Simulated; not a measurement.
A set of 12 reactions (ligand exchange), with CCSD(T)/CBS values in kJ/mol:

| reaction | ΔE |
| --- | --- |
| `O[SiH](O)[CH2][GeH3]` + `CN[SiH2]O` → `C[N]([GeH3])[SiH2]O` + `C[SiH](O)O` | -15.9 |
| `FCC[SiH3]` + `[NH2][Al]([NH2])[OH]` → `[NH2][Al]([NH2])[O][SiH3]` + `CCF` | -124.0 |
| `BB(N)O` + `CC(O)[SiH3]` → `BOC(C)[SiH3]` + `NBO` | -187.0 |
| `[NH2][GaH][O][SiH2]O` + `O[Si](O)(O)S` → `O[SiH2]S[Si](O)(O)O` + `[NH2][GaH][OH]` | 54.6 |
| `[NH2][Mg][N]([SiH3])[SiH3]` + CH₃OH → `C[O][Mg][NH2]` + `[SiH3]N[SiH3]` | -16.5 |
| `[GeH3][SiH2][GeH2][GeH3]` + H–F → `[F][GeH2][GeH3]` + `[SiH3][GeH3]` | -12.0 |
| `CO[B](C)[AlH2]` + CH₃SH → `C[S][AlH2]` + `CBOC` | -163.3 |
| `[SiH3]OBO[SiH3]` + NH₃ → `NBO[SiH3]` + `O[SiH3]` | 22.9 |
| `C[SiH](O)[GeH2][OH]` + H–F → `[OH][GeH2][F]` + `C[SiH2]O` | -66.4 |
| `Cl[SiH2][SbH2]` + `C#CO` → `C#C[O][SbH2]` + `[SiH3]Cl` | 16.6 |
| `[SiH3]C[SiH2]Br` + `C[O][Ga]([OH])[Br]` → `C[O][Ga]([Br])[O][SiH3]` + `C[SiH2]Br` | -95.2 |
| `F[SiH]([AlH2])[AlH][Cl]` + `CNC` → `C[N](C)[AlH][Cl]` + `F[SiH2][AlH2]` | -75.5 |

Program: an electronic-structure code. Geometries: PBE0-D4/def2-TZVP. ΔE: electronic, gas phase. CBS: MP2 limit from def2 TZ/QZ plus the TZ coupled-cluster correction, frozen cores. This one scheme is used for every species. Functionals use def2-TZVPP. B3LYP here is the variant with VWN-RPA as its local correlation; programs differ in this. def2 core potentials past Kr. For Br, Ga, Ge, Mg, Sb outer-core shells are correlated without core-valence functions, which leaves a few kJ/mol of doubt a bond. Scalar relativity is left out up to krypton. One conformer a species, not always the lowest. Close contacts that the SMILES don't draw, and that count in the energies: Cl···Al 2.51 Å in `F[SiH]([AlH2])[AlH][Cl]`.

(1) Give the mean, mean absolute and largest difference (level minus CCSD(T)/CBS, kJ/mol) for: PBE-D4, r2SCAN-D4, B3LYP-D4, ωB97X-V, ωB97M-V, PBE, r2SCAN, PBE0, MP2/def2-TZVPP, CCSD(T)/def2-TZVPP, HF/def2-QZVPP, MP2/def2-QZVPP, SCS-MP2/def2-QZVPP, MP2/CBS(def2). (Best estimate.)

The largest T1 diagnostic in the set is 0.015, for `C#C[O][SbH2]` (customary mark 0.02).

CCSD(T)/CBS is a level of theory with its own doubt, and the functionals carry their triple-zeta basis error, so these figures describe this set and don't rank the functionals.

Answers

(1) Computed: 
```csv
level,mean,mean absolute,largest
PBE-D4,5.5,9.7,27.6
r2SCAN-D4,-2.0,3.9,-11.5
B3LYP-D4,-4.1,4.9,-14.3
ωB97X-V,-3.3,4.6,-18.8
ωB97M-V,-2.8,4.1,-14.8
PBE,3.7,9.7,26.1
r2SCAN,-2.5,4.5,-14.4
PBE0,2.8,7.2,20.2
MP2/def2-TZVPP,-3.8,3.8,-10.7
CCSD(T)/def2-TZVPP,-1.2,2.5,-5.7
HF/def2-QZVPP,-16.1,21.8,-51.2
MP2/def2-QZVPP,-3.5,3.7,-9.5
SCS-MP2/def2-QZVPP,-6.8,7.8,-14.7
MP2/CBS(def2),-2.6,3.5,-10.2
```

Wall times of runs on species here (2 to 14 atoms): PBE-D4/def2-TZVPP single point (47 runs), 0.2 to 8.5 s each on 2 to 4 threads, plus one NVIDIA H100 GPU for 6 of the runs; wB97X-V/def2-TZVPP single point (47 runs), 0.4 to 42 s each on 2 to 4 threads, plus one NVIDIA H100 GPU for 6 of the runs; MP2/def2-QZVPP single point (36 runs), 4 to 39 s each on 2 to 4 threads, plus one NVIDIA H100 GPU for 8 of the runs; PBE0-D4/def2-TZVP vibrational analysis (38 runs), 1.2 s to 9.2 min each on 2 to 4 threads, plus one NVIDIA H100 GPU for 3 of the runs. They ran on various AMD EPYC, Arm Neoverse and Intel Xeon processors (where recorded). Some hosts and some GPUs were shared, and the program was a development build.
